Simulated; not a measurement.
Mn V, configuration [Ne] 3s2 3p5 3d3 4s1 (not the ground configuration). All-electron calculation, scalar-relativistic Kohn-Sham, PBE, spin-polarised, spherical densities, point nucleus; open shells are filled with parallel spins first. Program: a radial shooting solver on a logarithmic mesh with Libxc functionals.

Normalised radial functions P(r) = r R(r), r in bohr:

```
   r/bohr * 3p up, o 4s up (the largest magnitude, 1.18, reaches the edge; | marks zero, & curves that meet)
 0.004936                             *o
 0.005656                             *o
 0.006428                             * o
 0.007306                             * o
 0.008303                             * o
 0.009437                             * o
  0.01073                             * o
  0.01219                             |* o
  0.01385                             |* o
  0.01575                             |* o
   0.0179                             |* o
  0.02034                             |* o
  0.02312                             | * o
  0.02628                             | * o
  0.02986                             |  *o
  0.03394                             |  *o
  0.03858                             |  o*
   0.0442                             |  o *
  0.05023                             |  o  *
  0.05709                             | o    *
  0.06489                             |o      *
  0.07375                             |o       *
  0.08382                             o          *
  0.09526                           o |           *
   0.1083                          o  |            *
   0.1231                         o   |             *
   0.1399                        o    |             *
    0.159                       o     |             *
   0.1807                       o     |            *
   0.2053                       o     |           *
   0.2334                        o    |        *
   0.2652                         o   |     *
   0.3015                           o |*
   0.3454                         *   |o
   0.3925                   *         |   o
   0.4461              *              |      o
   0.5071         *                   |        o
   0.5763     *                       |         o
    0.655   *                         |         o
   0.7444  *                          |       o
   0.8461   *                         |    o
   0.9616      *                      |o
    1.093         *               o   |
    1.242             *      o        |
    1.412               o *           |
    1.605            o        *       |
    1.824          o             *    |
    2.073           o              *  |
    2.356             o              *|
    2.699                o           *|
    3.068                    o        *
    3.486                       o     *
    3.963                         o   *
    4.504                           o *
    5.119                            o*
    5.818                             &
    6.612                             &
```

3p up: eigenvalue -122.31 eV, 1 radial node at r = 0.312 bohr, <r> = 0.852 bohr, 90 % of the charge inside 1.29 bohr. 4s up: eigenvalue -46.619 eV, 3 radial nodes at r = 0.0791, 0.331, 0.983 bohr, <r> = 2.06 bohr, 90 % of the charge inside 2.96 bohr.

Cost: the run behind this took 0.12 s on one thread (processor not recorded).
